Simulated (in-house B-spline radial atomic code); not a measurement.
**Solving the quasi-particle equation for 7p up of Og IV (Og3+)**

Configuration [Rn] 5f14 6d10 7s2 7p3, highest spin, start PBE0; correlation leaves out the 15 deepest shells, empty levels kept to 1333.33 hartree. Computed with an all-electron radial atomic-structure program (B-spline basis): all electrons, scalar-relativistic (spin-free one-electron X2C), finite nucleus, each spin shell either full or empty, empty states to l = 9 with an (l + 1/2)⁻⁴ tail; G0W0 by contour deformation at full frequency.

The configuration is carried over from the isoelectronic series.

Spin-orbit coupling, left out, splits p levels strongly here.

Spin-orbit coupling splits this shell strongly; the level is its average.

At the mean-field level ε = -34.553 eV the matrix elements are Σx = -20.833 eV, v_xc = -17.733 eV and Σc(ε) = -0.805 eV, and the slope of the correlation self-energy is dΣc/dω = -0.0443. The quasi-particle energy solves E = ε + Σx − v_xc + Σc(E).

Problem. What does the linearised equation give?

Solution. Z = 1/(1 − dΣc/dω) = 1/1.0443 = 0.9576. The first-order shift is Σx − v_xc + Σc(ε) = -20.833 − (-17.733) + (-0.805) = -3.905 eV, so E ≈ ε + Z × shift = -34.553 + 0.9576 × (-3.905) = -38.292 eV.

Problem. How does that compare with the full solution and with static screening?

Solution. Solving the equation at full frequency dependence gives E = -38.285 eV, where Σc = -0.632 eV and the weight is 0.953; the linearised value is off by 7 meV. Leaving Z out would give -38.458 eV. Static COHSEX puts -2.206 eV in place of Σc and gives -39.859 eV, 1.57 eV deeper.

Cost: the calculation behind this took 3.2 s (wall time) on one thread of Arm Neoverse N1. The host was shared, so the time is rough.
